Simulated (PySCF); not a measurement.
These are PBE-D3(BJ)/def2-TZVP // B3LYP-D3(BJ)/def2-SVP in PySCF values and carry that method's errors. Gas-phase values, no solvent. Excitations are Tamm–Dancoff values on a coarser integration grid. The basis has no diffuse functions, so Rydberg states are missing or too high.

Reference species (SMILES): `FC(F)(F)c1ccccc1[SiH3]` (neutral, multiplicity 1).

- S1 excitation (TDA) = 4.97 eV
- HOMO = -6.82 eV
- S1 oscillator strength = 0.011
- T1 excitation (TDA) = 3.98 eV

Changed species: `[SiH3]c1cccc(c1)C(F)(F)F`.

Q: Give the shifts of the S1 excitation (TDA), HOMO, S1 oscillator strength and T1 excitation (TDA).

A: the S1 excitation (TDA) hardly moves; the HOMO drops by 0.03 eV, to -6.85 eV; the S1 oscillator strength falls by 0.011, to 0.000; the T1 excitation (TDA) goes up by 0.04 eV, to 4.02 eV.
